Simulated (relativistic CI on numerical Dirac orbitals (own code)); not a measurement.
# Forbidden transitions in Lv XXVIII

Calculated at this level of theory: Dirac-Coulomb-Breit CI, KLI orbitals optimised for each configuration, model QED, unscaled Slater integrals (own radial code, finite nucleus).

Configurations in the expansion (outside the closed core [Xe] 4f14 5d10): 5f8 6s2 6p, 5f10 6s, 5f8 6s2 7s, 5f8 6s2 8s. The list is cut by size and lacks configurations that can hold low levels.

| λ vac (nm) | Lower | Upper | Type | A (s⁻¹) | E lower (cm⁻¹) | E upper (cm⁻¹) |
| --- | --- | --- | --- | --- | --- | --- |
| 109.60 | 5f8 6s2 6p 6F°_11/2 [1] | 5f8 6s2 6p 4H°_13/2 [34] | M1 | 5.16e+03 | 0.0 | 91241.5 |
| 122.16 | 5f8 6s2 6p 4H°_13/2 [3] | 5f8 6s2 6p 4H°_13/2 [34] | M1 | 3.01e+03 | 9384.6 | 91241.5 |
| 129.49 | 5f8 6s2 6p 4H°_13/2 [3] | 5f8 6s2 6p 4I°_15/2 [30] | M1 | 1.72e+03 | 9384.6 | 86609.3 |
| 130.66 | 5f8 6s2 6p 4D°_7/2 [2] | 5f8 6s2 6p 4H°_7/2 [28] | M1 | 9.11e+03 | 8217.6 | 84753.7 |
| 132.21 | 5f8 6s2 6p 6F°_11/2 [1] | 5f8 6s2 6p 6F°_11/2 [21] | M1 | 5.49e+03 | 0.0 | 75639.7 |
| 133.54 | 5f10 6s 6I_17/2 [5] | 5f10 6s 6I_15/2 [33] | M1 | 9.11e+03 | 14799.2 | 89682.3 |
| 142.65 | 5f8 6s2 6p 4F°_9/2 [4] | 5f8 6s2 6p 4H°_7/2 [28] | M1 | 2.93e+03 | 14650.7 | 84753.7 |
| 149.06 | 5f8 6s2 6p 4F°_9/2 [4] | 5f8 6s2 6p 4I°_9/2 [26] | M1 | 6.41e+03 | 14650.7 | 81739.9 |
| 150.93 | 5f8 6s2 6p 4H°_13/2 [3] | 5f8 6s2 6p 6F°_11/2 [21] | M1 | 5.50e+03 | 9384.6 | 75639.7 |
| 163.96 | 5f8 6s2 6p 4F°_9/2 [4] | 5f8 6s2 6p 6F°_11/2 [21] | M1 | 2.11e+03 | 14650.7 | 75639.7 |
| 166.52 | 5f8 6s2 6p 4H°_13/2 [3] | 5f8 6s2 6p 6G°_13/2 [19] | M1 | 6.90e+03 | 9384.6 | 69436.6 |
| 167.38 | 5f8 6s2 6p 4D°_7/2 [2] | 5f8 6s2 6p 6F°_7/2 [18] | M1 | 6.55e+02 | 8217.6 | 67961.2 |
| 172.17 | 5f8 6s2 6p 6F°_11/2 [1] | 5f8 6s2 6p 6G°_11/2 [13] | M1 | 4.60e+03 | 0.0 | 58082.7 |
| 178.38 | 5f8 6s2 6p 4D°_7/2 [2] | 5f8 6s2 6p 6D°_5/2 [17] | M1 | 6.43e+03 | 8217.6 | 64276.4 |
| 187.58 | 5f8 6s2 6p 4F°_9/2 [4] | 5f8 6s2 6p 6F°_7/2 [18] | M1 | 4.90e+03 | 14650.7 | 67961.2 |
| 189.06 | 5f8 6s2 6p 6F°_11/2 [1] | 5f8 6s2 6p 6F°_9/2 [10] | M1 | 3.69e+03 | 0.0 | 52892.6 |
| 195.19 | 5f8 6s2 6p 4D°_5/2 [7] | 5f8 6s2 6p 4H°_7/2 [28] | M1 | 3.72e+02 | 33521.7 | 84753.7 |
| 196.43 | 5f8 6s2 6p 4P°_3/2 [6] | 5f8 6s2 6p 6D°_1/2 [25] | M1 | 6.88e+03 | 29837.5 | 80745.6 |
| 197.18 | 5f8 6s2 6p 4P°_3/2 [6] | 5f8 6s2 6p 6F°_3/2 [24] | M1 | 3.61e+02 | 29837.5 | 80552.9 |
| 203.61 | 5f10 6s 4I_15/2 [8] | 5f10 6s 6I_15/2 [33] | M1 | 5.72e+02 | 40568.5 | 89682.3 |
| 205.35 | 5f8 6s2 6p 4H°_13/2 [3] | 5f8 6s2 6p 6G°_11/2 [13] | M1 | 1.29e+03 | 9384.6 | 58082.7 |
| 212.63 | 5f8 6s2 6p 4D°_5/2 [7] | 5f8 6s2 6p 6F°_3/2 [24] | M1 | 5.09e+03 | 33521.7 | 80552.9 |
| 223.84 | 5f8 6s2 6p 4D°_7/2 [2] | 5f8 6s2 6p 6F°_9/2 [10] | M1 | 1.32e+03 | 8217.6 | 52892.6 |
| 230.24 | 5f8 6s2 6p 4F°_9/2 [4] | 5f8 6s2 6p 6G°_11/2 [13] | M1 | 3.04e+02 | 14650.7 | 58082.7 |
| 246.24 | 5f10 6s 4P_5/2 [11] | 5f10 6s 2D_5/2 [36] | M1 | 1.75e+02 | 54365.1 | 94976.5 |
| 290.36 | 5f8 6s2 6p 4D°_5/2 [7] | 5f8 6s2 6p 6F°_7/2 [18] | M1 | 6.27e+02 | 33521.7 | 67961.2 |
| 290.37 | 5f8 6s2 6p 4P°_3/2 [6] | 5f8 6s2 6p 6D°_5/2 [17] | M1 | 8.84e+02 | 29837.5 | 64276.4 |
| 304.28 | 5f10 6s 4G_11/2 [9] | 5f10 6s 4H_11/2 [23] | M1 | 4.36e+01 | 45735.3 | 78599.3 |
| 345.63 | 5f10 6s 4P_5/2 [11] | 5f10 6s 2G_7/2 [27] | M1 | 1.24e+01 | 54365.1 | 83298.1 |
| 354.04 | 5f8 6s2 6p 4P°_3/2 [6] | 5f8 6s2 6p 4D°_1/2 [12] | M1 | 7.23e+01 | 29837.5 | 58082.7 |
| 388.06 | 5f10 6s 6I_17/2 [5] | 5f10 6s 4I_15/2 [8] | M1 | 3.85e+02 | 14799.2 | 40568.5 |
| 416.17 | 5f10 6s 2G_9/2 [15] | 5f10 6s 2F_7/2 [29] | M1 | 1.18e+01 | 62174.5 | 86203.1 |
| 441.25 | 5f8 6s2 6p 4D°_1/2 [12] | 5f8 6s2 6p 6D°_1/2 [25] | M1 | 2.22e+02 | 58082.7 | 80745.6 |
| 445.04 | 5f8 6s2 6p 4D°_1/2 [12] | 5f8 6s2 6p 6F°_3/2 [24] | M1 | 3.22e+02 | 58082.7 | 80552.9 |
| 473.40 | 5f10 6s 2G_9/2 [15] | 5f10 6s 2G_7/2 [27] | M1 | 8.64e+00 | 62174.5 | 83298.1 |
| 500.19 | 5f10 6s 4I_15/2 [8] | 5f10 6s 4H_13/2 [14] | M1 | 2.26e+01 | 40568.5 | 60560.8 |
| 554.37 | 5f10 6s 4H_13/2 [14] | 5f10 6s 4H_11/2 [23] | M1 | 1.59e+02 | 60560.8 | 78599.3 |
| 582.32 | 5f8 6s2 6p 6G°_13/2 [19] | 5f8 6s2 6p 4I°_15/2 [30] | M1 | 8.49e+01 | 69436.6 | 86609.3 |
| 606.08 | 5f10 6s 4F_9/2 [20] | 5f10 6s 2F_7/2 [29] | M1 | 5.26e+01 | 69703.7 | 86203.1 |
| 608.30 | 5f10 6s 4G_11/2 [9] | 5f10 6s 2G_9/2 [15] | M1 | 8.96e+01 | 45735.3 | 62174.5 |
| 608.83 | 5f10 6s 2G_9/2 [15] | 5f10 6s 4H_11/2 [23] | M1 | 7.78e+00 | 62174.5 | 78599.3 |
| 735.60 | 5f10 6s 4F_9/2 [20] | 5f10 6s 2G_7/2 [27] | M1 | 3.78e+01 | 69703.7 | 83298.1 |
| 989.67 | 5f10 6s 4F_9/2 [22] | 5f10 6s 2F_7/2 [29] | M1 | 1.14e+01 | 76098.8 | 86203.1 |
| 1065.6 | 5f8 6s2 6p 6F°_11/2 [1] | 5f8 6s2 6p 4H°_13/2 [3] | M1 | 4.00e+00 | 0.0 | 9384.6 |
| 1366.4 | 5f8 6s2 6p 4I°_15/2 [30] | 5f8 6s2 6p 4K°_17/2 [35] | M1 | 6.87e+00 | 86609.3 | 93928.0 |

Terms are leading LS components. Brackets give the number of a level in order of energy, since labels repeat. The list gives strong lines, with weight on those to low levels, among the lowest 200 of 3055 levels, so that lines to higher ones, which can be the strongest, are missing. Levels whose partners in the same complex of configurations lie outside the list can be far off, and so can their lines. Rates are taken at the computed energies, electric ones in the length gauge.

At this charge transitions that keep the count of f electrons are usually good to a few per cent. Terms inside the open d or f shell come out 10 to 20 % too wide with unscaled integrals. Levels that differ in their count of f electrons can be misplaced by several ten thousand cm⁻¹, since the correlation energy of f electrons is missing or only estimated; rates across such gaps can be off by orders of magnitude.

LS names give the leading component of a level, which can be under half, so a name can repeat, a term be missing and a line seem to break the LS rules.

Time and hardware: the run behind this took 1.7 s (wall time) on one thread (processor not recorded).
